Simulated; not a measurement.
Basis sets compared for GaCl2(nPr) (C3H7Cl2Ga). Charge 0, multiplicity 1. Geometry B3LYP-D4/def2-SVP. The program on 4 threads of Arm Neoverse V1 on a shared host; times are rough, and most runs start from earlier orbitals.

```xyz
13

C    -0.564   -0.493   -0.293
C     0.424    0.554    0.250
C    -0.179    1.959    0.297
Cl    1.209   -3.107   -2.087
Cl    0.181   -3.641    1.350
Ga    0.202   -2.303   -0.350
H    -1.468   -0.539    0.337
H    -0.883   -0.237   -1.316
H     1.335    0.569   -0.375
H     0.757    0.266    1.263
H    -1.070    1.987    0.946
H     0.544    2.693    0.686
H    -0.489    2.292   -0.708
```

Binding counts from free atoms (C triplet, Cl doublet, Ga doublet, H doublet) in the same basis, without a counterpoise term.

| level | functions | energy (Eh) | HOMO (eV) | LUMO (eV) | binding per atom (eV) | wall time |
| --- | --- | --- | --- | --- | --- | --- |
| HF/STO-3G | 58 | -2926.4933 | -8.97 | 3.88 | – | 0.3 s |
| PBE-D4/def2-SVP | 145 | -2962.4583 | -7.01 | -1.89 | 3.88 | 1.7 s |
| PBE0-D4/def2-SVP | 145 | -2962.6027 | -8.31 | -1.15 | 3.84 | 2.6 s |

Task: Estimate the rows for HF/def2-TZVP, PBE-D4/def2-TZVP (with forces), PBE0-D4/def2-TZVP.

Result: 
```csv
level,functions,energy (Eh),HOMO (eV),LUMO (eV),binding per atom (eV),wall time
HF/def2-TZVP,257,-2960.1266,-11.22,1.66,2.87,4 s
PBE-D4/def2-TZVP (with forces),257,-2963.1539,-7.13,-2.06,3.84,3.8 s
PBE0-D4/def2-TZVP,257,-2963.2901,-8.37,-1.28,3.81,6 s
```
